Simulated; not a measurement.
Species: U+. Configuration: [Rn] 5f2 6d1 7s2 (not the ground configuration). Calculated with a radial shooting solver on a logarithmic mesh with Libxc functionals: scalar-relativistic Kohn-Sham, LDA (Slater exchange, Perdew-Wang correlation), spin-unpolarised, spherical densities, finite nucleus; Fermi nuclear charge, rms radius 5.8571 fm.

Normalised radial functions P(r) = r R(r), r in bohr:

r	5d
0.0006411	0.0000
0.0008759	0.0000
0.001197	0.0000
0.001648	0.0001
0.002251	0.0002
0.0031	0.0005
0.004235	0.0012
0.005786	0.0026
0.007968	0.0061
0.01089	0.0133
0.01499	0.0292
0.02048	0.0603
0.02798	0.1178
0.03853	0.2154
0.05264	0.3448
0.07249	0.4658
0.09904	0.4615
0.1353	0.2066
0.1863	-0.2948
0.2545	-0.6759
0.3505	-0.4686
0.4789	0.3331
0.6542	1.0935
0.901	1.1904
1.231	0.7348
1.695	0.2634
2.316	0.0543
3.164	0.0056
4.357	0.0002
5.952	0.0000
8.197	0.0000
11.2	0.0000

5d: eigenvalue -111.08 eV, 2 radial nodes at r = 0.156, 0.427 bohr, <r> = 0.880 bohr, 90 % of the charge inside 1.28 bohr.

Time and hardware: the run behind this took 0.23 s of wall time on one thread (processor not recorded).
